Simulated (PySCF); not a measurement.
## How methods differ on the ionisation energy of Es⁷²⁺

Es⁷²⁺ [Ar] 3d9 (2D) → Es⁷³⁺ [Ar] 3d8 (3F), as a difference of total energies. All numbers are calculated (PySCF 2.14, scalar relativity by spin-free X2C-1e, in an uncontracted even-tempered set (17 s from 23 bohr⁻², ratio 2.5; 13 p from 30 bohr⁻², ratio 2.5; 7 d from 30 bohr⁻², ratio 2.5; 4 f from 120 bohr⁻², ratio 2.7; 3 g from 180 bohr⁻², ratio 2.7)). Correlated levels: outer shells: [Ne] frozen; virtual orbitals above 40 to 60 times the deepest correlated orbital energy dropped. The calculations carry no spin-orbit coupling.

```tsv
method	ionisation energy (eV)
UHF	9251.0
LDA	9249.2
PBE	9247.8
PBE0	9249.3
r2SCAN	9247.6
M06-L	9251.0
BP86	9248.5
MP2 (outer shells)	9252.8
SCS-MP2 (outer shells)	9252.6
```

Spin-orbit coupling is strong in these open shells (close to jj coupling). The scalar numbers leave it out and a first-order estimate fails, so it can dominate the gap to the real levels.

Breit and QED terms and the two-electron picture change are absent.

For comparison: 9140 ± 70 eV (theoretical estimate listed by NIST; NIST Atomic Spectra Database, ionization energies).
